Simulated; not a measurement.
Program: an electronic-structure code.

input.yaml

```yaml
crystal:
  periodic: [false, false, false]
  atoms:
    - { symbol: Si, position_ang: [0.039177, -0.09336, 0.03542] }
    - { symbol: O, position_ang: [0.150031, -0.258063, 1.747051] }
    - { symbol: C, position_ang: [-1.171044, -0.29267, 2.35878] }
    - { symbol: H, position_ang: [-1.801537, -1.146153, 2.018782] }
    - { symbol: H, position_ang: [-1.029839, -0.404911, 3.451742] }
    - { symbol: H, position_ang: [-1.762722, 0.638583, 2.200093] }
    - { symbol: C, position_ang: [1.813928, -0.054988, -0.538134] }
    - { symbol: H, position_ang: [2.343772, -0.965347, -0.238182] }
    - { symbol: H, position_ang: [1.876879, 0.025169, -1.628569] }
    - { symbol: H, position_ang: [2.348582, 0.798794, -0.108813] }
    - { symbol: O, position_ang: [-0.656687, 1.403655, -0.409048] }
    - { symbol: H, position_ang: [-1.660805, 1.24477, -0.323858] }
    - { symbol: C, position_ang: [-0.924956, -1.530558, -0.711647] }
    - { symbol: H, position_ang: [-0.614076, -2.483187, -0.268547] }
    - { symbol: H, position_ang: [-2.00598, -1.432906, -0.562298] }
    - { symbol: H, position_ang: [-0.745223, -1.593228, -1.790574] }
basis:
  gaussian: { orbitals: STO-3G }
hamiltonian:
  xc: r2scan
  dispersion: d4
md:
  timestep: 0.5
  n_steps: 25
  ensemble: nve
  temperature: 30000.0
  initial_velocities: maxwell_boltzmann
  seed: 336114
```

Run as:

```bash
$ dft run input.yaml --threads 1 --pin off --max-ram 2048MiB --backend cpu --events-out ev --progress --plain --runs-dir out
```

Q: What happens when this is run, and what is wrong with the input?

A: The starting temperature is far beyond what bonds survive. The program accepted the input, but its numbers aren't properties of this system. The run was cut off at its time limit.

```
md step     0: t =     0.00 fs  T = 30000.0 K  F+E_penalty+E_count = -15057.18127421 eV  E_kin = 54.289200 eV  conserved = -15002.89207466 eV  (22 SCF iters)
[... lines left out ...]
Error: SIGTERM received: run cancelled behind 143 evaluations of the mean field
```

The r2SCAN-D4/STO-3G dynamics run behind this (16 atoms in its input) was stopped at its time limit after 90 s of wall time on one thread of Arm Neoverse V2, with a peak memory of 0.13 GiB. The host was shared, so the time is rough. The program was a development build.
